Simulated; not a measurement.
`N[CH]([SiH3])[ZnH]` + `OC(O)(O)F` → `OC(O)(F)O[SiH3]` + `N[CH2][ZnH]`  (ligand exchange at the Si–C bond)

Isolated molecules relaxed with PBE0-D4/def2-TZVP; ΔE leaves out vibrations. CBS: MP2 limit from def2 TZ/QZ plus the TZ coupled-cluster correction, frozen cores. Functionals use def2-TZVPP. B3LYP here is the variant with VWN-RPA as its local correlation; programs differ in this. Scalar relativity is left out up to krypton. Each species was taken in one conformer, which may not be the lowest.

`N[CH]([SiH3])[ZnH]`:

Cartesian coordinates in Å:
```
N -1.005 -0.781 -1.019
C 0.030 -0.561 0.011
Si -0.481 0.817 1.162
Zn 1.856 -0.233 -0.674
H -1.153 0.051 -1.575
H -0.751 -1.521 -1.661
H 0.076 -1.456 0.646
H -1.785 0.575 1.843
H -0.604 2.096 0.401
H 0.581 1.001 2.193
H 3.237 0.011 -1.327
```

`OC(O)(O)F`:

```xyz
8

O     0.555    0.916    0.863
C     0.082    0.139   -0.150
O     1.066   -0.762   -0.419
O    -1.141   -0.445    0.129
F    -0.177    0.903   -1.253
H    -0.125    1.567    1.064
H     0.753   -1.318   -1.140
H    -1.012   -1.000    0.906
```

`OC(O)(F)O[SiH3]`:

Cartesian coordinates in Å:
```
O 0.794 0.787 0.915
C -0.461 0.221 0.835
O -1.460 1.043 1.280
F -0.501 -0.857 1.669
O -0.672 -0.167 -0.446
Si 0.519 -0.796 -1.439
H 0.953 1.037 1.831
H -1.643 1.678 0.580
H 1.315 -1.816 -0.718
H 1.397 0.279 -1.955
H -0.241 -1.408 -2.552
```

`N[CH2][ZnH]`:

Cartesian coordinates in Å:
```
N -1.200 0.320 0.067
C 0.000 -0.519 0.156
Zn 1.615 0.574 -0.059
H -1.306 0.706 -0.861
H -2.038 -0.221 0.249
H -0.004 -1.393 -0.513
H 0.057 -0.923 1.174
H 2.875 1.457 -0.213
```

**Question.** Is it downhill or uphill in electronic energy at CCSD(T)/CBS, and by how much? (An estimate is asked.)

**Answer.** Computed: Downhill: ΔE = -91.7 kJ/mol.

**Question.** What do these levels give: PBE-D4, r2SCAN-D4, B3LYP-D4, ωB97M-V, B2PLYP, PBE, PBE0, HF/def2-TZVPP, MP2/def2-TZVPP, HF/def2-QZVPP, SCS-MP2/def2-QZVPP, CCSD/CBS(def2)? (Estimate.)

**Answer.** Computed: PBE-D4 -73.3, r2SCAN-D4 -85.9, B3LYP-D4 -92.4, ωB97M-V -92.3, B2PLYP -95.7, PBE -74.8, PBE0 -82.2, HF/def2-TZVPP -116.4, MP2/def2-TZVPP -92.9, HF/def2-QZVPP -117.9, SCS-MP2/def2-QZVPP -98.3, CCSD/CBS(def2) -96.0 kJ/mol.

Largest T1 diagnostic among the species: 0.014.

From PBE to PBE0 (25 % exact exchange), in def2-TZVPP and without D4, ΔE moves by −7.3 kJ/mol. In def2-TZVPP, CCSD(T) changes the Hartree–Fock value by +24.5 kJ/mol (the triples alone add +4.2 kJ/mol) and MP2 by +23.5 kJ/mol.

Wall-clock times of runs on species here (8 to 11 atoms): PBE-D4/def2-TZVPP single point (4 runs), 1.6 to 3 s each on 2 to 4 threads; B3LYP-D4/def2-TZVPP single point (4 runs), 2.1 to 6.5 s each on 2 to 4 threads; B97M-V/def2-TZVPP single point (2 runs), 4.5 to 11 s each on 2 threads; wB97M-V/def2-TZVPP single point (4 runs), 4.8 to 15 s each on 2 to 4 threads; PBE0-D4/def2-TZVP relaxation (4 runs), 17 to 66 s each on 2 to 4 threads; PBE0-D4/def2-TZVP vibrational analysis (2 runs), 61 s to 1.8 min each on 2 threads. They ran on various Arm Neoverse and Intel Xeon processors. The hosts were shared, so the times are rough. The program was a development build.
